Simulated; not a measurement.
Species: O4+. Configuration: [He] 2s2. Calculated with a radial shooting solver on a logarithmic mesh with Libxc functionals: Dirac Kohn-Sham, SOGGA, spin-unpolarised, spherical densities, point nucleus.

Normalised radial functions P(r) = r R(r) (large component), r in bohr:

```
   r/bohr * 1s1/2, o 2s1/2 (the largest magnitude, 2.01, reaches the edge; | marks zero, & curves that meet)
  0.01134                             | o   *
  0.01249                             | o    *
  0.01385                             | o    *
  0.01525                             | o     *
  0.01679                             | o      *
  0.01863                             |  o     *
   0.0205                             |  o      *
  0.02275                             |  o       *
  0.02504                             |  o        *
  0.02757                             |   o        *
  0.03059                             |   o         *
  0.03367                             |   o          *
  0.03706                             |    o          *
  0.04113                             |    o           *
  0.04527                             |    o            *
  0.04983                             |    o             *
  0.05529                             |     o              *
  0.06086                             |     o               *
    0.067                             |     o                *
  0.07434                             |      o                *
  0.08183                             |      o                 *
  0.09007                             |      o                  *
  0.09995                             |      o                  *
     0.11                             |      o                   *
   0.1211                             |      o                   *
   0.1344                             |     o                    *
   0.1479                             |     o                    *
   0.1641                             |     o                   *
   0.1807                             |    o                   *
   0.1989                             |   o                   *
   0.2207                             |  o                   *
   0.2429                             | o                  *
   0.2674                             o                   *
   0.2967                            o|                *
   0.3266                          o  |              *
   0.3595                        o    |            *
   0.3989                      o      |          *
   0.4391                     o       |        *
   0.4833                   o         |      *
   0.5363                 o           |    *
   0.5903                o            |   *
   0.6498               o             |  *
    0.721              o              | *
   0.7936              o              |*
   0.8736               o             |*
   0.9694               o             *
    1.067                o            *
    1.184                  o          *
    1.303                   o         *
    1.435                     o       *
    1.592                       o     *
    1.752                        o    *
    1.929                          o  *
     2.14                           o *
    2.356                            o*
    2.593                            o*
    2.877                             &
    3.167                             &
```

1s1/2: eigenvalue -618.09 eV, 0 radial nodes, <r> = 0.199 bohr, 90 % of the charge inside 0.356 bohr. 2s1/2: eigenvalue -102.25 eV, 1 radial node at r = 0.272 bohr, <r> = 0.932 bohr, 90 % of the charge inside 1.44 bohr.

The run behind this took 0.05 s of wall time on one thread (processor not recorded).
